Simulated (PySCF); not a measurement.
Computed with TPSSh-D3(BJ)/def2-TZVP // B3LYP-D3(BJ)/def2-SVP in PySCF 2.14.0. All species are isolated molecules in the gas phase. One relaxed conformer stands for a flexible species; it need not be the lowest. Delta-SCF ions had no search for a lower state. Excitations are Tamm–Dancoff values on a coarser integration grid. The basis has no diffuse functions, so Rydberg states are missing or too high.

Reference species (SMILES): `c1nc(B)cc(O)c1` (neutral, multiplicity 1).

HOMO–LUMO gap: 3.89 eV
vertical ionisation energy (Delta-SCF): 9.10 eV
S1–T1 gap (TDA): 0.36 eV
T1 excitation (TDA): 2.98 eV

Changed species: `Bc1cnccc1O`.

What does the change do to the HOMO–LUMO gap, vertical ionisation energy (Delta-SCF), S1–T1 gap (TDA) and T1 excitation (TDA)?

the HOMO–LUMO gap increases by 0.34 eV, to 4.23 eV; the vertical ionisation energy (Delta-SCF) rises by 0.16 eV, to 9.26 eV; the S1–T1 gap (TDA) drops by 0.24 eV, to 0.12 eV; the T1 excitation (TDA) rises by 0.56 eV, to 3.54 eV.
